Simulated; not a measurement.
Start from `[CH3][Nb]([CH3])(=[NH])[NH2]` and change one atom or group to get `[CH3][Nb](=[NH])([NH2])[F]`.

PBE0-D4/def2-TZVP geometries, multiplicity 1. Each molecule was computed in one conformer, which needn't be the lowest.

Elements past krypton have def2 core potentials.

```tsv
property	`[CH3][Nb]([CH3])(=[NH])[NH2]`
HOMO–LUMO gap (PBE0/def2-TZVPP) / eV	5.90
size of the dipole moment (B3LYP/def2-TZVPP) / D	1.47
HOMO energy (PBE/def2-TZVPP) / eV	-5.73
LUMO energy (ωB97M-V/def2-TZVPP) / eV	0.91
HOMO energy (PBE0/def2-TZVPP) / eV	-7.02
LUMO energy (B3LYP/def2-TZVPP) / eV	-1.37
```

Question: Give the same properties after the change, and the shifts. (Best estimate.)

Answer: the program gave:
| property | `[CH3][Nb](=[NH])([NH2])[F]` | shift |
| --- | --- | --- |
| HOMO–LUMO gap (PBE0/def2-TZVPP) / eV | 6.55 | 0.65 |
| size of the dipole moment (B3LYP/def2-TZVPP) / D | 2.06 | 0.59 |
| HOMO energy (PBE/def2-TZVPP) / eV | -6.29 | -0.56 |
| LUMO energy (ωB97M-V/def2-TZVPP) / eV | 0.85 | -0.06 |
| HOMO energy (PBE0/def2-TZVPP) / eV | -7.63 | -0.61 |
| LUMO energy (B3LYP/def2-TZVPP) / eV | -1.34 | 0.03 |

The zero-point energy changes by -82.7 kJ/mol with -9 modes. Dipoles are sizes alone; their direction can turn.

Positive LUMOs are unbound, so they and the gaps depend on the basis.

B3LYP here is the variant with VWN-RPA as its local correlation; programs differ in this.

Wall-clock times of runs on species here (11 to 14 atoms): PBE0-D4/def2-TZVPP single point (2 runs), 3.4 to 7.5 s each; B97M-V/def2-TZVPP single point (2 runs), 12 to 15 s each; PBE0-D4/def2-TZVP relaxation (2 runs), 38 to 62 s each; PBE0-D4/def2-TZVP vibrational analysis (2 runs), 2.8 to 5.3 min each. They ran on 4 threads of Arm Neoverse V1 or Intel Xeon Platinum 8259CL. The hosts were shared, and the program was a development build.
